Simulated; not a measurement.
Z-matrix (Å, degrees):
```
Si
C 1 1.9065
H 2 1.1002 1 113.72
H 2 1.1033 3 109.64 1 -129.42
H 2 1.1093 3 106.90 4 -114.80
C 1 1.9066 2 97.68 3 -163.75
H 6 1.1002 1 113.72 2 -163.93
H 6 1.1034 7 109.64 1 -129.33
H 6 1.1092 7 106.93 8 -114.81
```
Charge 0, multiplicity 1.

Method: frozen-core CCSD(T)/cc-pVTZ // PBE0-D3(BJ)/def2-SVP.

```yaml
HF energy: -368.15229 Ha
MP2 correlation energy: -0.46446 Ha
```

Question: Estimate the CCSD correlation energy, the (T) correction, the total energy and the T1 diagnostic.

Answer: 
```json
{
  "CCSD correlation energy": "-0.50844 Ha",
  "(T) correction": "-0.02002 Ha",
  "CCSD(T) total energy": "-368.68075 Ha",
  "T1 diagnostic": "0.012"
}
```
